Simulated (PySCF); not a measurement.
From one molecule to another.

First species: 3,4-dimethylbenzenethiol, C8H10S.
SMILES: `Cc1ccc(S)cc1C`

Second species: C10H9Cl.
Geometry (GFN2-xTB, Å), atoms numbered from 1 in this order:
```xyz
20
C10H9Cl angstrom
C     -0.4148    3.0643   -0.8203
C     -0.6142    1.9208   -0.5135
C     -0.8764    0.5686   -0.1810
C     -2.1189    0.0247   -0.5033
C     -2.3965   -1.2941   -0.2030
C     -1.4363   -2.0808    0.4094
C     -0.2025   -1.5329    0.7234
Cl     0.9753   -2.5617    1.4756
C      0.1060   -0.2050    0.4529
C      1.4484    0.3808    0.7770
C      2.4249    0.1613   -0.3808
H     -0.2335    4.0637   -1.0831
H     -2.8558    0.6463   -0.9897
H     -3.3590   -1.7167   -0.4479
H     -1.6373   -3.1149    0.6414
H      1.8469   -0.0887    1.6778
H      1.3415    1.4516    0.9596
H      2.0530    0.6424   -1.2830
H      2.5468   -0.9014   -0.5778
H      3.3973    0.5824   -0.1367
```

Levels: PBE0/pcSseg-1 for dipole moment, HOMO energy, LUMO energy and HOMO–LUMO gap; GFN2-xTB for rotational constant A and rotational constant C. Geometries: GFN2-xTB. All species are isolated and taken at one optimised geometry, non-relativistic unless stated. Electronic properties by PySCF.

Dipoles, sizes and rotational constants follow the conformer. The torsions of the flexible species, by atom-mapped SMILES:
- `[CH3:1][c:2]1[cH:3][cH:4][c:5]([SH:6])[cH:7][c:8]1[CH3:9]`: H–S6–C5–C4 0°
- `[CH:1]#[C:2][c:3]1[cH:4][cH:5][cH:6][c:7]([Cl:8])[c:9]1[CH2:10][CH3:11]`: C7–C9–C10–C11 88°

| property | column X | column Y |
| --- | --- | --- |
| dipole moment | 1.61 D | 1.15 D |
| HOMO energy | -6.11 eV | -7.04 eV |
| LUMO energy | -0.15 eV | -1.23 eV |
| HOMO–LUMO gap | 5.96 eV | 5.81 eV |
| rotational constant A | 2.967 GHz | 1.387 GHz |
| rotational constant C | 0.686 GHz | 0.552 GHz |

Which column belongs to which species?

Column X is the first species and column Y the second. The first has 19 atoms and 74 electrons, the second 20 and 86.

How does each property change from the first species to the second?

dipole moment -0.46 D; HOMO energy -0.93 eV; LUMO energy -1.08 eV; HOMO–LUMO gap -0.15 eV; rotational constant A -1.580 GHz; rotational constant C -0.134 GHz.

On the first: The dipole equals about 5.4 × 10⁻³⁰ C·m (1 D = 3.33564 × 10⁻³⁰ C·m).

On the second: The dipole matches unit charges of opposite sign 0.24 Å apart (1 e·Å = 4.8032 D).

Run times: of two timed runs behind this (PBE0/pcSseg-1 NMR shielding; inputs of 19 to 20 atoms), the shorter took 59 s of wall time and the longer 1.7 min, on one thread of Arm Neoverse N1 (where recorded). Some hosts were shared with other jobs, which can slow a run.
